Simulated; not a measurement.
`NB[Se][SiH3]` + fluoromethane → `FC[Se][SiH3]` + `BN`  (formal exchange of groups at the Se–B bond)

Computed with an electronic-structure code on PBE0-D4/def2-TZVP structures; ΔE is electronic, products minus reactants. CCSD(T)/CBS is the MP2 limit (def2-TZVPP, def2-QZVPP) plus CCSD(T) − MP2 in def2-TZVPP, frozen cores. This one scheme is used for every species. Functionals use def2-TZVPP. B3LYP here is the variant with VWN-RPA as its local correlation; programs differ in this. For Se outer-core shells are correlated without core-valence functions, which leaves a few kJ/mol of doubt a bond. Scalar relativity is left out up to krypton. Each species was taken in one conformer, which may not be the lowest.

`NB[Se][SiH3]`:

Z-matrix (Å, degrees):
```
Si
Se 1 2.271
H 1 1.482 2 107.6
H 1 1.486 2 111.7 3 -120.3
H 1 1.490 2 110.8 3 119.5
B 2 1.963 1 100.5 3 -166.8
N 6 1.387 2 125.6 1 4.4
H 6 1.194 2 114.6 1 -175.9
H 7 1.006 6 121.3 2 179.5
H 7 1.006 6 125.1 2 2.4
```

`CF`:

Cartesian coordinates in Å:
```
C -0.027 0.053 0.015
F 0.579 -1.138 -0.315
H -1.108 -0.095 0.052
H 0.219 0.800 -0.743
H 0.337 0.381 0.991
```

`FC[Se][SiH3]`:

Cartesian coordinates in Å:
```
F -1.047 -1.375 1.301
C 0.026 -0.550 1.501
Se -0.242 1.226 0.739
Si -0.003 0.611 -1.442
H 0.909 -1.009 1.055
H 0.166 -0.401 2.573
H 0.181 1.871 -2.204
H 1.197 -0.257 -1.566
H -1.188 -0.117 -1.956
```

`BN`:

Z-matrix (Å, degrees):
```
B
N 1 1.385
H 1 1.197 2 119.0
H 1 1.197 2 119.0 3 -180.0
H 2 1.006 1 123.2 3 -0.0
H 2 1.006 1 123.2 3 180.0
```

```
             level  ΔE (kcal/mol)  difference from CCSD(T)/CBS
            PBE-D4           23.8                         -1.4
           PBE0-D4           25.1                         -0.1
          B3LYP-D4           23.7                         -1.5
           ωB97X-V           23.7                         -1.5
            B2PLYP           23.9                         -1.3
               PBE           23.2                         -2.0
            r2SCAN           24.6                         -0.6
             B3LYP           22.9                         -2.3
    MP2/def2-TZVPP           25.8                          0.6
SCS-MP2/def2-TZVPP           24.7                         -0.5
   CCSD/def2-TZVPP           24.8                         -0.4
     HF/def2-QZVPP           24.6                         -0.6
    MP2/def2-QZVPP           26.0                          0.8
SCS-MP2/def2-QZVPP           24.9                         -0.3
      HF/CBS(def2)           24.6                         -0.6
    CCSD/CBS(def2)           25.2                          0.0
       CCSD(T)/CBS           25.2                            0
```

Largest T1 diagnostic among the species: 0.012.

From PBE to PBE0 (25 % exact exchange), in def2-TZVPP and without D4, ΔE moves by +1.4 kcal/mol. The D4 term adds +0.9 kcal/mol with B3LYP and +0.5 kcal/mol with PBE0; it sums over pairs of atoms, weighted by their polarisabilities, and B3LYP, whose exchange is more repulsive, gets the larger term.

CCSD(T)/CBS has its own doubt, a few kJ/mol and more with outer-core shells, so smaller differences from it don't rank the levels.

Wall-clock times of runs on species here (5 to 10 atoms): PBE-D4/def2-TZVPP single point (4 runs), 0.7 to 2.7 s each on 2 to 4 threads; B3LYP-D4/def2-TZVPP single point (4 runs), 0.8 to 5.5 s each on 2 to 4 threads; wB97X-V/def2-TZVPP single point (4 runs), 1.8 to 8 s each on 2 to 4 threads; PBE0-D4/def2-TZVP relaxation (4 runs), 3.3 to 32 s each on 2 to 4 threads; CCSD(T)/def2-QZVPP single point (2 runs), 16 to 18 s each on 2 threads; CCSD(T)/def2-TZVPP single point (4 runs), 1.5 s to 2.4 min each on 2 to 4 threads. They ran on AMD EPYC 7B13 or Arm Neoverse V1 (where recorded). Some hosts were shared, and the program was a development build.
